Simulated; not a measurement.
Fl I, 114 electrons, occupied as [Rn] 5f14 6d10 7s2 7p2 (a chosen configuration; the ground configuration is not known). Method: scalar-relativistic Kohn-Sham, SCAN, spin-polarised, spherical densities, finite nucleus; open shells are filled with parallel spins first (spin-orbit coupling, left out, can overturn this in heavy ions); meta-GGA in the generalised Kohn-Sham scheme; Fermi nuclear charge, rms radius 6.1 fm (estimated from 0.836 A^(1/3) + 0.57 fm); computed with a radial shooting solver on a logarithmic mesh with Libxc functionals.

X-ray form factor f0, the Fourier transform of the density (f0(0) = 114):

| sin(theta)/lambda (1/angstrom) | f0 (electrons) |
|---|---|
| 0.05 | 112.381 |
| 0.1 | 108.333 |
| 0.15 | 103.185 |
| 0.2 | 97.728 |
| 0.25 | 92.335 |
| 0.3 | 87.200 |
| 0.4 | 78.015 |
| 0.5 | 70.276 |
| 0.6 | 63.744 |
| 0.8 | 53.364 |
| 1 | 45.591 |
| 1.25 | 38.493 |
| 1.5 | 33.310 |
| 2 | 25.576 |

The calculation behind this took 0.35 s of wall time on one thread (processor not recorded).
